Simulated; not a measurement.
Results of a calculation; reference values are marked as such.
Pt3+, configuration [Xe] 4f14 5d6.75 6d0.25 (fractional occupations, a model configuration). Code: a radial shooting solver on a logarithmic mesh with Libxc functionals. Model: Dirac Kohn-Sham, PBE, spin-unpolarised, spherical densities, finite nucleus; open shells fill j = l - 1/2 first; Fermi nuclear charge, rms radius 5.427 fm.

Normalised radial functions P(r) = r R(r) (large component), r in bohr:

```
   r/bohr * 4f5/2 (the largest magnitude, 1.41, reaches the edge; | marks zero)
0.0007562 *
 0.001212 *
 0.001944 *
 0.003116 *
 0.004956 *
 0.007945 *
  0.01274 *
  0.02042 *
  0.03274 *
  0.05249 | *
  0.08415 |     *
   0.1349 |                 *
   0.2163 |                                      *
   0.3467 |                                                      *
   0.5559 |                                              *
   0.8912 |                      *
    1.429 |     *
    2.291 |*
    3.672 *
    5.887 *
    9.438 *
```

4f5/2: eigenvalue -108.95 eV, 0 radial nodes, <r> = 0.512 bohr, 90 % of the charge inside 0.826 bohr.

Cost: the run behind this took 0.26 s on one thread of Arm Neoverse N1. The host was shared, so the time is rough.
